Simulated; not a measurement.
Problem. All-electron atom: the neptunium ion Np82+ in [He] 2s2 2p5 3s2 (not the ground configuration). Method: scalar-relativistic Kohn-Sham, LDA (Slater exchange, Perdew-Wang correlation), spin-polarised, spherical densities, finite nucleus; open shells are filled with parallel spins first (spin-orbit coupling, left out, can overturn this in heavy ions); Fermi nuclear charge, rms radius 5.7436 fm; computed with a radial shooting solver on a logarithmic mesh with Libxc functionals. Some entries of the table are withheld. Estimate them.

| orbital | occ. | eigenvalue (hartree) | <r> (bohr) | <1/r> (bohr^-1) |
|---|---|---|---|---|
| 1s up | 1 | -4693.323 | (1) | 125.0 |
| 1s down | 1 | -4692.508 | (2) | 125.0 |
| 2s up | 1 | -1121.615 | 0.05557 | 29.96 |
| 2s down | 1 | -1120.477 | 0.05560 | 29.95 |
| 2p up | 3 | -983.0361 | (3) | (4) |
| 2p down | 2 | -981.7503 | (5) | (6) |
| 3s up | 1 | -460.3415 | 0.1342 | 12.01 |
| 3s down | 1 | -460.0942 | 0.1343 | 12.01 |

Solution. 
(1) 1s up <r> (bohr): 0.01343
(2) 1s down <r> (bohr): 0.01343
(3) 2p up <r> (bohr): 0.05159
(4) 2p up <1/r> (bohr^-1): 24.91
(5) 2p down <r> (bohr): 0.05162
(6) 2p down <1/r> (bohr^-1): 24.90

Timing: the run behind this needed 0.08 s (wall time) on one thread of Arm Neoverse V2. The host was shared with other jobs.
